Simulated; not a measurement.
A geometry relaxed with PBE0-D3(BJ)/def2-TZVP, charge 0, multiplicity 3:

```xyz
8

B      2.1873    -0.1569     0.6570
Ge     0.3901    -1.0092     0.4556
Si    -1.6638     0.0752    -0.1070
H      3.1426    -0.8101     0.9429
H      2.2523     1.0246     0.4804
H     -1.4593     1.5379    -0.2930
H     -2.6508    -0.1501     0.9814
H     -2.1983    -0.5115    -1.3638
```

Write the SMILES and the bond lengths and angles.

`[BH2][Ge][SiH3]`
Bond lengths (Å): B1–Ge2 1.999, B1–H4 1.192, B1–H5 1.196, Ge2–Si3 2.390, Si3–H6 1.489, Si3–H7 1.486, Si3–H8 1.486. Bond angles (°): Ge2–B1–H4 120.7, Ge2–B1–H5 117.1, H4–B1–H5 122.2, B1–Ge2–Si3 127.1, Ge2–Si3–H6 110.9, Ge2–Si3–H7 109.2, Ge2–Si3–H8 109.2, H6–Si3–H7 109.4, H6–Si3–H8 109.4, H7–Si3–H8 108.7.
